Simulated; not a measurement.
A barrier at the coupled-cluster level

Start structure (Si2H7Cl3O2, closed shell), relaxed at PBE0-D4/def2-TZVP:

```
14
angstrom
Si -1.6139 -0.7309 0.3225
Si 0.1483 -0.4854 1.8373
Cl -1.4755 -2.3536 -0.9250
Cl -3.3833 -0.9620 1.3377
Cl -1.8991 0.9410 -0.8642
H 1.3586 0.2342 -1.1772
O 1.2559 -0.6077 -0.6961
H 1.6552 2.6173 -1.4939
O 1.1731 1.8863 -1.8875
H -0.5085 -0.3706 3.1712
H 1.0099 -1.6875 1.8373
H 0.8838 0.7737 1.5792
H 1.1512 -1.2923 -1.3604
H 0.2440 2.0373 -1.6811
```

The step: Si₂H₃Cl₃ ([SiH3][Si]([Cl])([Cl])[Cl]) + H₂O + H₂O → SiHCl₃O ([OH][Si]([Cl])([Cl])[Cl]) + SiH₄ + H₂O; bonds formed: Si1–O7, Si2–H8, H6–O9; bonds broken: Si1–Si2, H6–O7, H8–O9. Program: an electronic-structure code. Basis: def2-TZVPP and def2-QZVPP. Cores are frozen in the correlated methods. Extrapolation: Hartree–Fock as exp(−7.88 √X), correlation as X^−2.97. Energies below are by CCSD(T) at an estimated basis limit (MP2 extrapolated from triple and quadruple zeta, plus CCSD(T) − MP2 in triple zeta).

Problem. What are the electronic barrier and the energy of the step, from the start structure to the end structure? (Judge from chemistry; the value comes from the calculation.)

Solution. By the calculation: Barrier 47.45 kcal/mol; step energy -23.69 kcal/mol (downhill); reverse barrier, their difference, 71.15 kcal/mol. Barrier and step energy count from the start structure, the reverse barrier from the end structure.

The saddle point: One imaginary mode of 961i cm⁻¹.
```json
{"pair": "Si1–O7", "start (Å)": "3.05", "saddle (Å)": "1.73", "end (Å)": "1.60"}
{"pair": "Si2–H8", "start (Å)": "4.80", "saddle (Å)": "1.89", "end (Å)": "1.48"}
{"pair": "H6–O9", "start (Å)": "1.81", "saddle (Å)": "1.00", "end (Å)": "0.96"}
{"pair": "Si1–Si2", "start (Å)": "2.34", "saddle (Å)": "2.54", "end (Å)": "4.44"}
{"pair": "H6–O7", "start (Å)": "0.98", "saddle (Å)": "1.67", "end (Å)": "3.32"}
{"pair": "H8–O9", "start (Å)": "0.96", "saddle (Å)": "1.23", "end (Å)": "2.97"}
```

Zero-point energy (harmonic, PBE0-D4): ZPE is 50.10 kcal/mol at the start and 48.27 kcal/mol at the saddle, so the barrier goes from 47.45 to 45.62 kcal/mol.

The T1 diagnostic stays at or below 0.012.

Labels in which every atom is bracketed show which atoms are joined, not bond orders.

For scale, one of the runs: CCSD(T)/def2-TZVPP, 370 basis functions, launched by `dft run in.yaml --threads 4 --pin off --events-out ev --progress --plain --max-ram 66560MiB --backend cuda --devices 0, --max-vram 37GiB`. Hardware: 4 CPU threads of an AMD EPYC 7R13 and a share of one NVIDIA H100, shared host. Wall time 22 s; peak host memory 1.4 GiB.
